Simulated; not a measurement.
Al(H)(Me)2(NH3) (C₂H₁₀AlN), SMILES N.[CH3][AlH][CH3] (of its parts, which are bonded in the computed structure), neutral, multiplicity 1.

Geometry optimised at B3LYP-D3(BJ)/def2-SVP. The structure was generated by enumeration; whether it is a known compound was not checked.

Two levels are set side by side: PBE/def2-SVPD and CAM-B3LYP/def2-SVPD. Energy differences of separate SCF runs at the same geometry; the states with an electron removed or added have multiplicity 2 and 2. Differences are taken from unrounded values.

```json
[
 {"quantity": "vertical ionisation energy (eV)", "CAM-B3LYP": "9.14"},
 {"quantity": "vertical singlet–triplet gap (eV)", "CAM-B3LYP": "6.16"}
]
```

Q: What does PBE give, and how far is it from CAM-B3LYP? (The exact figures need the calculation; the answer reports its results.)

A: 
```
quantity                            PBE  PBE minus CAM-B3LYP
---------------------------------  ----  -------------------
vertical ionisation energy (eV)    8.68                -0.46
vertical singlet–triplet gap (eV)  5.44                -0.72
```
